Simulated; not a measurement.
Reactions of `ClBC[O][GeH3]`.

Computed with an electronic-structure code on PBE0-D4/def2-TZVP structures; ΔE is electronic, products minus reactants. CBS: MP2 limit from def2 TZ/QZ plus the TZ coupled-cluster correction, frozen cores. This one scheme is used for every species. DFT in def2-TZVPP. For Ge outer-core shells are correlated without core-valence functions, which leaves a few kJ/mol of doubt a bond. Scalar relativity is left out up to krypton. Each species was taken in one conformer, which may not be the lowest.

| reaction | CCSD(T)/CBS(def2) (kJ/mol) |
| --- | --- |
| `ClBC[O][GeH3]` + `NC[SiH3]` → `NC[SiH2][GeH3]` + `OCBCl` | -6 |
| `ClBC[O][GeH3]` + H₂O → `OBCl` + `C[O][GeH3]` | ? |
| `ClBC[O][GeH3]` + `O[SiH2]S` → `O[SiH2][S][GeH3]` + `OCBCl` | -35 |
| `ClBC[O][GeH3]` + CH₃NH₂ → `C[NH][GeH3]` + `OCBCl` | 15 |
| `ClBC[O][GeH3]` + H–F → `FCBCl` + `[OH][GeH3]` | ? |
| `ClBC[O][GeH3]` + `BC[SiH3]` → `BC([SiH3])BCl` + `C[O][GeH3]` | -38 |
| `ClBC[O][GeH3]` + `NCS` → `NC[S][GeH3]` + `OCBCl` | ? |
| `ClBC[O][GeH3]` + HCl → `ClBCCl` + `[OH][GeH3]` | -31 |
| `ClBC[O][GeH3]` + `CC(=O)O` → `CC(=O)OBCl` + `C[O][GeH3]` | -103 |
| `ClBC[O][GeH3]` + `[OH][GeH3]` → `[GeH3][O][GeH3]` + `OCBCl` | -18 |

(1) Fill in the missing values. (Estimate.)

Largest T1 diagnostic: 0.015, for `CC(=O)O`.

Results:

(1) Computed: `ClBC[O][GeH3]` + H₂O → `OBCl` + `C[O][GeH3]`: -140.3 kJ/mol; `ClBC[O][GeH3]` + H–F → `FCBCl` + `[OH][GeH3]`: +4.3 kJ/mol; `ClBC[O][GeH3]` + `NCS` → `NC[S][GeH3]` + `OCBCl`: -42.2 kJ/mol.

Wall-clock times of runs on species here (2 to 13 atoms): PBE0-D4/def2-TZVPP single point (23 runs), 0.15 to 4.7 s each; PBE0-D4/def2-TZVP relaxation (23 runs), 0.65 to 48 s each; CCSD(T)/def2-TZVPP single point (23 runs), 0.25 s to 4.7 min each; PBE0-D4/def2-TZVP vibrational analysis (19 runs), 0.8 s to 2.8 min each. They ran on 2 to 4 threads of various AMD EPYC, Arm Neoverse and Intel Xeon processors (where recorded). Some hosts were shared with other jobs. The program was a development build.
